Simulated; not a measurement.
Reaction (cleavage of the B–B bond): `CB(N)B(O)Cl` + CH₃OH → `COB(C)N` + `OBCl`

Computed with an electronic-structure code on PBE0-D4/def2-TZVP structures; ΔE is electronic, products minus reactants. CBS: MP2 limit from def2 TZ/QZ plus the TZ coupled-cluster correction, frozen cores. This one scheme is used for every species. Functionals use def2-TZVPP. B3LYP here is the variant with VWN-RPA as its local correlation; programs differ in this. Each species was taken in one conformer, which may not be the lowest.

```json
{"level": "r2SCAN-D4", "ΔE (kcal/mol)": "-32.5"}
{"level": "ωB97M-V", "ΔE (kcal/mol)": "-32.8"}
{"level": "r2SCAN", "ΔE (kcal/mol)": "-32.6"}
{"level": "B3LYP", "ΔE (kcal/mol)": "-32.9"}
{"level": "CCSD(T)/def2-TZVPP", "ΔE (kcal/mol)": "-32.0"}
{"level": "HF/def2-QZVPP", "ΔE (kcal/mol)": "-36.7"}
{"level": "MP2/def2-QZVPP", "ΔE (kcal/mol)": "-32.8"}
{"level": "SCS-MP2/def2-QZVPP", "ΔE (kcal/mol)": "-33.0"}
```

(1) What does CCSD(T)/CBS give? (Best estimate.)

Largest T1 diagnostic among the species: 0.013.

## Answers

(1) Computed: -31.6 kcal/mol. The listed levels differ from it by -0.9, -1.2, -1.0, -1.3, -0.4, -5.1, -1.2, -1.4 kcal/mol.

From PBE to PBE0 (25 % exact exchange), in def2-TZVPP and without D4, ΔE moves by −1.2 kcal/mol. In def2-TZVPP, CCSD(T) changes the Hartree–Fock value by +4.5 kcal/mol (the triples alone add +0.5 kcal/mol) and MP2 changes it by +3.5 kcal/mol.

CCSD(T)/CBS has its own doubt, a few kJ/mol and more with outer-core shells, so smaller differences from it don't rank the levels.

Wall-clock times of runs on species here (5 to 13 atoms): PBE0-D4/def2-TZVPP single point (4 runs), 0.95 to 12 s each on 2 to 4 threads; CCSD(T)/def2-QZVPP single point (2 runs), 87 s to 4.8 min each on 2 threads. The processor was AMD EPYC 7R13 (where recorded). Some hosts were shared, so the times are rough. The program was a development build.
